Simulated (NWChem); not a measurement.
```json
[
 {"": "A", "SMILES": "[V]([F])(=[NH])([F])[F]", "formula": "VNHF3", "geometry optimised at": "PBE0/def2-SVP"},
 {"": "B", "SMILES": "[NH3]->[Mg](<-[NH3])([F])[Cl]", "formula": "MgN2H6ClF", "geometry optimised at": "PBE0/def2-SVP"},
 {"": "C", "SMILES": "[PH2][InH2]", "formula": "InPH4", "geometry optimised at": "PBE0/def2-SVP"},
 {"": "D", "SMILES": "[GeH2]([NH2])[Cl]", "formula": "GeNH4Cl", "geometry optimised at": "PBE0/def2-SVP"}
]
```

Task: Rank by dipole moment, lowest first, as NWChem gives it at B3LYP/def2-TZVP; def2 core potentials past Kr. Flexible species stand in one conformer each, which need not be the lowest.

Result: C (0.69 D), D (1.72 D), A (2.39 D), B (7.16 D)
